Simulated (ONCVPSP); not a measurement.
Before and after: ONCV potential for At (Z = 85)

```
Element                 : At
Generator               : ONCVPSP 4.0.1
Type                    : optimised norm-conserving Vanderbilt (ONCV)
Functional              : PBE
Relativity              : scalar-relativistic
Frozen core             : [Xe]
Valence charge          : 31
Reference configuration : 4f14 5d10 6s2 6p5
Partial waves           : 6s: rc 1.80 bohr, ncon 4, nbas 9, qcut 2.8 1/bohr, 2 projectors, debl 3.1 Ha; 6p: rc 2.00 bohr, ncon 5, nbas 8, qcut 4.6 1/bohr, 1 projector; 5d: rc 1.85 bohr, ncon 3, nbas 8, qcut 9 1/bohr, 2 projectors, debl 1.5 Ha; 4f: rc 0.55 bohr, ncon 3, nbas 7, qcut 35.1 1/bohr, 1 projector
Local potential         : polynomial inside 0.35 bohr (lpopt 2, dvloc0 3 Ha)
Core correction         : Teter function, fcfact 2.5, rcfact 1.65
```

Change: core correction Teter function, fcfact 6.6, rcfact 1.65.

Cutoffs: the cutoffs (Ha) at which the residual kinetic energy of the hardest occupied pseudo-wave falls to 1 and 0.1 mHa per electron; they do not see the model core or the augmentation charge, which bear on the density cutoff. Errors are all-electron minus pseudo energies relative to the spin-unpolarised reference configuration.

Problem. Predict the effect on cutoff, ghosts and configuration errors.

Solution. The potential gets neither clearly harder nor softer (485 Ha and 533 Ha → 485 Ha and 533 Ha); both files keep a bound ghost (d, p, s); of the 4 tests that both files solve, the error grows in 4 and shrinks in 0 by more than 15 % and 0.3 meV (median size 3.2 → 7.3 meV). A model core, the more so a compact one, raises the density cutoff, which this test does not measure.

| quantity | base | changed |
| --- | --- | --- |
| cutoff, loose | 485 Ha | 485 Ha |
| cutoff, tight | 533 Ha | 533 Ha |
| bound ghosts | s, p, d | s, p, d |
| GHOST(+) flags under 300 eV | s at 161.4 eV | s at 161.4 eV |
| error for 4f14 5d10 6s2 6p4, meV [ΔE 10.48 eV] | -2.5 | -3.0 |
| error for 4f14 5d10 6s2 6p3, meV [ΔE 29.19 eV] | -2.8 | -6.5 |
| error for 4f14 5d10 6s2 6p2, meV [ΔE 56.81 eV] | -4.4 | -20 |
| error for 4f14 5d10 6s1 6p5, meV [ΔE 24.02 eV] | -3.6 | -8.1 |
| s: phases at 1.83 bohr within 0.05 rad from the reference energy up to (Ha; the scan ends near 5) | 4.5 | 4.5 |
| p: phases at 2.03 bohr within 0.05 rad from the reference energy up to (Ha; the scan ends near 5) | n/a | n/a |
| d: phases at 1.88 bohr within 0.05 rad from the reference energy up to (Ha; the scan ends near 5) | to the end of the scan | to the end of the scan |
| f: phases at 0.56 bohr within 0.05 rad from the reference energy up to (Ha; the scan ends near 5) | to the end of the scan | to the end of the scan |
| rms error of d²Exc/dni dnj with the model core, mHa | 7.61 | 5.98 |

 A true bound ghost makes a file unfit for plane-wave use even where its test errors are small: the radial tests pick states by their node count and pass the ghost by.

Cost: of two timed runs behind this, the shorter took 3.5 s of wall time and the longer 3.6 s, on one thread (processor not recorded).
